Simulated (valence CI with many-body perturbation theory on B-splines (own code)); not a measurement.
Values are calculated unless marked as measured or tabulated.
**Pa LXXXVII: what each term of the Hamiltonian does**

Level of theory: relativistic CI+MBPT: three valence electrons over a frozen Dirac-Fock core [He], a basis of 11 s, 11 p, 9 d, 7 f, 5 g, 2 h, 1 i functions for each j, with the one-electron correlation potential Σ1 (screened to all orders), the two-electron term Σ2, the three-electron term Σ3, Breit, model QED; selected single and double excitations, second order for the rest (own B-spline code, finite nucleus).

No measured spectrum was set against this ion. As an estimate, large intervals hold to a few tenths of a per cent, small ones and those within an open d or f shell to about a per cent.

Each rung adds one term. CI alone is the Dirac-Coulomb CI over the frozen core; QED comes last and gives the full result, which names the levels. Energies are above (2s^2 2p1/2) J=1/2 on the same rung, in eV.

Levels are named by their leading jj configuration (3d3/2^4 stands for four electrons in 3d with j = 3/2), which in mixed levels can hold well under half, so a name can repeat and another be missing. Letters in brackets count levels of one name in rising energy.

```
                     Level  CI alone    Σ1    Σ2    Σ3  Breit    QED   Full
        (2s 2p1/2^2) J=1/2       393  -0.5  -0.3   0.0  +43.4  -38.7    397
        (2s^2 2p3/2) J=3/2      3919  +0.4   0.0   0.0  -47.7   +1.8   3874
(2s 2p1/2 2p3/2) J=3/2 [a]      4202  -0.1  -0.1   0.0   -9.3  -36.3   4156
    (2s 2p1/2 2p3/2) J=5/2      4267  -0.1  -0.2   0.0  -31.2  -36.3   4199
(2s 2p1/2 2p3/2) J=3/2 [b]      4359  -0.1  -0.3  -0.1  -19.2  -36.4   4302
    (2s 2p1/2 2p3/2) J=1/2      4348  -0.1  -0.4  -0.1   -8.2  -36.4   4302
     (2p1/2^2 2p3/2) J=3/2      4756  -0.6  -0.7  -0.1  +27.7  -74.5   4708
        (2s 2p3/2^2) J=5/2      8151  +0.4  -0.1  -0.1  -69.1  -34.0   8048
        (2s 2p3/2^2) J=1/2      8277  +0.4  -0.2  -0.1  -47.7  -34.0   8195
        (2s 2p3/2^2) J=3/2      8291  +0.4  -0.4  -0.1  -60.5  -34.1   8196
     (2p1/2 2p3/2^2) J=3/2      8609  -0.2  -0.5  -0.1  -22.2  -72.9   8513
     (2p1/2 2p3/2^2) J=5/2      8649  -0.2  -0.5  -0.1  -42.0  -72.9   8534
     (2p1/2 2p3/2^2) J=1/2      8704  -0.2  -0.5  -0.1  -16.0  -72.9   8614
           (2p3/2^3) J=3/2     12586  +0.3  -0.4  -0.1  -69.2  -70.7  12446
           (2s^2 3s) J=1/2     17605  +0.7  -0.1  -0.1  -60.3   +7.1  17552
        (2s^2 3p1/2) J=1/2     17733  +0.6  -0.1  -0.1  -49.6   -4.8  17678
   (2s 2p1/2 3s) J=1/2 [a]     17874  +0.2  -0.1  -0.1  -24.2  -30.8  17819
       (2s 2p1/2 3s) J=3/2     17919  +0.2  -0.2  -0.1  -35.7  -31.0  17852
   (2s 2p1/2 3s) J=1/2 [b]     17959  +0.2  -0.1  -0.1  -29.9  -31.0  17898
```

The middle columns are the shifts that each term adds.

How does the ionisation energy move along the ladder, and which term matters most?

CI alone 30864, + Σ1 30865, + Σ2 30864, + Σ3 30864, + Breit 30794, + QED 30788 eV. The largest step is Breit, -71 eV. NIST lists 30800 ± 240 eV (theoretical).

Time and hardware: the run behind this needed 5.2 min (wall time) on one thread of AMD EPYC 7R43 (Zen 3). The host was shared with other jobs.
